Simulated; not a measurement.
U53+, configuration [Kr] 4d3.

Method: scalar-relativistic Kohn-Sham, PBE, spin-polarised, spherical densities, finite nucleus; open shells are filled with parallel spins first (spin-orbit coupling, left out, can overturn this in heavy ions); Fermi nuclear charge, rms radius 5.8571 fm; computed with a radial shooting solver on a logarithmic mesh with Libxc functionals.

Energy parts (eV):
| part | energy |
|---|---|
| total | -703773.66 |
| kinetic | 836095.63 |
| electron-nucleus | -1665400.53 |
| Hartree | 135235.02 |
| exchange-correlation | -9703.78 |

Orbitals (lengths in bohr, moments of r in powers of bohr; <r^-3> diverges for s and p1/2):
orbital  occ.  eigenvalue (eV)  <1/r>  <r^-3>
1s up       1        -118742.3  122.5       -
1s down     1        -118742.2  122.5       -
2s up       1        -24496.06  28.91       -
2s down     1        -24491.38  28.91       -
2p up       3        -20843.58  24.17   47540
2p down     3        -20839.57  24.17   47560
3s up       1        -8197.988  10.79       -
3s down     1        -8195.614  10.79       -
3p up       3        -7175.668  9.464   11890
3p down     3        -7172.998  9.466   11890
3d up       5        -6312.687  8.778    1326
3d down     5        -6308.678  8.778    1326
4s up       1        -3806.686  5.169       -
4s down     1        -3794.537  5.168       -
4p up       3        -3432.017  4.664    3990
4p down     3        -3420.094  4.660    3983
4d up       3        -3089.229  4.343   438.7
4d down     0        -3077.288  4.341   438.5
5s up       0        -2182.574  2.976       -
5s down     0        -2177.155  2.971       -
5p up       0        -2011.993  2.742    1763
5p down     0        -2006.912  2.739    1758

The highest occupied level is 4d up at -3089.2 eV. Summed over all electrons, <r^2> = 1.611 bohr^2, which gives a Langevin (diamagnetic) susceptibility term of -1.28 x 10^-6 cm^3/mol.

The run behind this needed 0.21 s (wall time) on one thread (processor not recorded).
